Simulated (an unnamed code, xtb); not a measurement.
## Isomers of C4H8AlFO in order of energy

3 gas-phase structures of C4H8AlFO, from a drawn sample of its isomers (lower ones may exist). Each was relaxed with GFN2-xTB; where two conformers were screened, the lower at r2SCAN-D4/def2-SVP is listed:

A. `[F][AlH2-][O+]1C=CCC1`, a singlet
B. a singlet given by its coordinates
C. `CC/C=C\[O][AlH][F]`, a singlet

B (Å):

```xyz
15

C    -1.4143    1.8356   -0.6353
C    -0.4307    0.1772    0.8333
C     0.6427   -0.5871    1.0092
C     0.7628   -1.5233    2.1703
Al    1.4540    0.3306   -0.6093
F     1.4750   -0.3578   -2.1140
O    -0.3270    0.9960   -0.3330
H    -1.1621    2.3759   -1.5458
H    -1.5882    2.5532    0.1729
H    -2.3221    1.2479   -0.8046
H    -1.3516    0.2916    1.3917
H    -0.1429   -1.5284    2.7796
H     1.6059   -1.2285    2.7937
H     0.9574   -2.5339    1.8144
H     2.3828    1.5141   -0.3597
```

Close contacts (Å): C1–O7 1.41, C2–C3 1.33, C2–O7 1.43, C3–C4 1.50, C3–Al5 2.03, Al5–F6 1.65, Al5–O7 1.92, C1–H8 1.09, C1–H9 1.09, C1–H10 1.09, C2–H11 1.08, C4–H12 1.09, C4–H13 1.09, C4–H14 1.09, Al5–H15 1.53.

Task: Estimate their order in r2SCAN-D4/def2-SVP energy at these geometries, lowest first.

Result: Calculated order at r2SCAN-D4/def2-SVP: C (0.0), B (124.2), A (124.5) kJ/mol. Less than 1 kcal/mol parts B and A, so the order within that pair means little.

Energies above the lowest of each column, in kJ/mol; the last columns are at B3LYP/def2-SVP geometries:

| structure | GFN2-xTB | HF/STO-3G | r2SCAN-D4/def2-SVP | B3LYP/def2-SVP | CCSD(T)/def2-SVP + ΔMP2/def2-TZVPP |
| --- | --- | --- | --- | --- | --- |
| C | 0.0 | 0.0 | 0.0 | 0.0 | 0.0 |
| B | 167.3 | 7.4 | 124.2 | 117.7 | 122.7 |
| A | 70.5 | 12.2 | 124.5 | 120.4 | 128.1 |

Every level run on C puts it lowest or level with the lowest. Flexible structures stand in one conformer each, not always the lowest. A keeps a small imaginary mode. The ΔMP2 step shifts differences by up to 16.3 kJ/mol, which makes them less sure. ΔMP2 is the change of the MP2 energy from the smaller to the larger basis.

Programs: unnamed code, xtb 6.7.1.

Wall times with 15 atoms in the input: unnamed code (15 runs), 0.18 to 47 s each. They ran on 4 threads of Arm Neoverse V1. The hosts were shared with other jobs. The unnamed code was a development build.
